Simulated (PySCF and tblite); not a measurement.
3 regioisomers of C5H5NO3:

```tsv
isomer	SMILES
A	[CH3:1][C:2](=[O:3])[O:4][c:5]1[cH:6][cH:7][n:8][o:9]1
B	[CH3:1][C:2](=[O:3])[O:4][c:5]1[cH:6][n:7][o:8][cH:9]1
C	[CH3:1][C:2](=[O:3])[O:4][c:5]1[cH:6][cH:7][o:8][n:9]1
```

Each isomer is a Boltzmann average at 298.15 K over at most 6 conformers: GFN2-xTB geometries, energies PBE0/pcSseg-1 (D3(BJ) added where defined), GIAO shieldings PBE0/pcSseg-1, GFN2-xTB thermal terms. Programs: PySCF with density fitting and tblite.

What shifts does each isomer give (ppm)?


A: ¹H (against TMS): 8.25 (H7, 1H), 6.77 (H6, 1H), 2.41 (H1, 3H). ¹³C (against TMS): 176.3 (C5), 170.0 (C2), 155.1 (C7), 94.6 (C6), 23.5 (C1). ¹⁵N (against NH3): 394.8 (N8).

B: ¹H (against TMS): 9.57 (H9, 1H), 8.39 (H6, 1H), 2.35 (H1, 3H). ¹³C (against TMS): 172.8 (C2), 155.2 (C9), 145.5 (C6), 143.3 (C5), 23.4 (C1). ¹⁵N (against NH3): 413.8 (N7).

C: ¹H (against TMS): 8.47 (H7, 1H), 7.60 (H6, 1H), 2.41 (H1, 3H). ¹³C (against TMS): 173.2 (C5), 172.8 (C2), 165.5 (C7), 105.8 (C6), 24.2 (C1). ¹⁵N (against NH3): 390.3 (N9).

Unscaled ¹⁵N shifts at such levels can be off by tens of ppm; differences between conformers or isomers are more reliable. Shifts are unscaled: against experiment ¹³C can be off by 15 ppm or more and ¹H by 0.8 ppm. At least one structure keeps an imaginary mode at the tight-binding level. The search found a single conformer for at least one isomer; other rotamers may be missing.


¹⁵N shifts are against a computed isolated NH3 molecule, about 20 ppm from the liquid.

The run behind this (14 atoms in its input) took 5.2 min (wall time) on one thread of Arm Neoverse N1, with a peak memory of 0.98 GiB. The host was shared with other jobs.
